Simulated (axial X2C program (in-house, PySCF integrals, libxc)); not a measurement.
## Levels of AtI⁻ by electron attachment to AtI (EOM-EA-CCSD)

Calculated with an in-house all-electron X2C program for linear molecules (integrals from PySCF): two-component X2C with atomic mean-field Coulomb and Gaunt terms, Gaussian nuclei, basis At dyall-acv3z, I dyall-acv3z with contracted cores.

R = 2.833 Å (near the PBE0 minimum at charge 0 of the determinant lowest at the starting distance; the state shown can have its own minimum elsewhere).

Hartree–Fock spinors of AtI (one of each Kramers pair; a window near the gap, which can cut inner shells):

```csv
ω,occupied,ε (eV),character
1/2,yes,-23.41,"71% I s, 14% At s, 7% At p"
1/2,yes,-13.70,"79% At p, 16% I p, 2% I d"
1/2,yes,-11.62,"72% I p, 23% At p, 2% At d"
3/2,yes,-10.72,"59% I p, 37% At p"
1/2,yes,-9.77,"62% I p, 31% At p, 3% At d"
3/2,yes,-8.79,"57% At p, 35% I p, 4% I d"
1/2,no,-0.82,"46% At p, 28% I p, 8% At d"
1/2,no,1.26,"63% At p, 18% At s, 12% I s"
1/2,no,1.50,"39% At s, 21% I p, 20% At p"
1/2,no,1.64,"86% At p, 10% I p"
3/2,no,1.64,"90% At p, 8% I p"
1/2,no,2.20,"65% I p, 13% At p, 10% At d"
```

Levels of AtI⁻ obtained by attaching an electron to AtI:

| Ω | binding energy (eV) | above lowest (cm⁻¹) | attached spinor | one-particle weight |
| --- | --- | --- | --- | --- |
| 1/2 | 1.589 | 0 | 39% At pσ, 29% I pσ, 8% At dσ | 0.95 |
| 1/2 | -0.924 | 20271 | 45% At sσ, 25% At pσ, 23% I sσ | 0.98 |
| 1/2 | -1.183 | 22360 | 46% At pσ, 20% I pσ, 14% At sσ | 0.98 |
| 1/2 | -1.446 | 24478 | 79% At pπ, 9% I pπ, 8% At pσ | 0.99 |
| 3/2 | -1.483 | 24780 | 87% At pπ, 11% I pπ | 0.99 |
| 1/2 | -1.876 | 27947 | 68% I pσ, 15% At pσ, 9% At dσ | 0.98 |

Question: What is the splitting of the first π pair in the table, and is it regular or inverted?

Answer: E(3/2) − E(1/2) = 24780 − 24478 = 302 cm⁻¹ at EOM-EA-CCSD: regular, Ω = 1/2 lower. Splittings at this level can be off by ten to twenty per cent.

Negative binding energies belong to unbound states, resonances or levels that the basis set holds; within some tenths of an eV of zero the sign is not settled.

This point took 21 s on 1 thread of Arm Neoverse V2, on a shared host.

Reference electrons by ω block (each with its −ω partner): 1/2: 40, 3/2: 21, 5/2: 7, 7/2: 1. 14 electrons of AtI correlated (inner shells frozen), 92 natural virtual spinors (a truncated set); levels can be off by some tenths of an eV. Roots sought by Ω: (1/2: 5, 3/2: 4, 5/2: 2, 7/2: 1); the list ends where they run out and leaves out roots under 60 % one-particle weight. The solver can skip a root, and states that need a further excitation, which the method places far too high, are missing though they may lie low or lowest. T1 of the reference 0.011 (Lee–Taylor). Number of frozen shells: At 5 s, 4 p, 3 d, 1 f; I 4 s, 3 p, 2 d.
